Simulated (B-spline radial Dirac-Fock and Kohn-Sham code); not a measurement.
Cm: N7-O45O45 lines in intermediate coupling

System: atomic curium, 1s2 2s2 2p6 3s2 3p6 3d10 4s2 4p6 4d10 4f14 5s2 5p6 5d10 5f7 6s2 6p6 7s2 7p1 (an excited configuration).

Calculated with a radial finite-basis atomic code, using ΔSCF Dirac-Fock with Breit, self-energy and vacuum polarisation, finite nucleus, configuration average. The two-hole levels come from diagonalising the Coulomb interaction among the jj configurations; intensities are independent-particle Coulomb rates. Kinetic energies are from the vacuum level. No correlation. Open outer shells are spectators and are not coupled to the holes.

| kinetic energy (eV) | J | leading jj holes (weight) | leading LS term (weight) | intensity (%) |
| --- | --- | --- | --- | --- |
| 181.8 | 0 | O4O4 (0.97) | ¹S0 (0.57) | 4.4 |
| 187.6 | 2 | O4O4 (0.98) | ³F2 (0.56) | 2.9 |
| 196.1 | 4 | O4O5 (0.99) | ¹G4 (0.89) | 50.5 |
| 196.6 | 1 | O4O5 (1.00) | ³P1 (1.00) | 0.4 |
| 197.6 | 2 | O4O5 (0.98) | ³P2 (0.51) | 4.3 |
| 199.7 | 3 | O4O5 (1.00) | ³F3 (1.00) | 6.3 |
| 203.9 | 0 | O5O5 (0.97) | ³P0 (0.57) | 2.6 |
| 208.2 | 2 | O5O5 (1.00) | ¹D2 (0.49) | 9.1 |
| 210.2 | 4 | O5O5 (0.99) | ³F4 (0.89) | 19.4 |

The strongest line, by its leading LS label ¹G4, lies at 196.1 eV. The mean weight of the leading component is 0.99 in jj and 0.72 in LS coupling, so jj labels describe these levels better.
